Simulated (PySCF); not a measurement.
## Finite-field polarisability of Sn+ (tin, charge +1)

[Kr] 4d10 5s2 5p1, 2P determinant. All numbers are calculated (PySCF 2.14, scalar relativity through the core potential, in aug-cc-pVDZ-PP with ECP28MDF). Frozen: 4s2 4p6 4d10. Energy changes in a uniform field (μhartree):

```csv
axis,F (au),HF,MP2,CCSD,CCSD(T)
x,0.0027,-100.680,-98.174,-96.263,-96.253
x,0.0054,-402.760,-392.739,-385.096,-385.059
y,0.0025,-99.677,-98.355,-96.700,-96.684
y,0.005,-399.020,-393.746,-387.122,-387.059
```

By symmetry the remaining axis equals x.

(1) Derive α along x at CCSD(T) from the two fields.

(2) And the mean polarisability at each level?

A double-zeta set is small for polarisabilities.

## Answers

(1) With ΔE = −αF²/2 − γF⁴/24, α = −(16 ΔE(F) − ΔE(2F))/(6F²) = 26.41 bohr³.

(2) The components xx, yy, zz at CCSD(T) are 26.41, 30.93, 26.41, the third axis being equal by symmetry to one of the two computed. Means: HF 29.04, MP2 28.44, CCSD 27.92, CCSD(T) 27.91 bohr³.
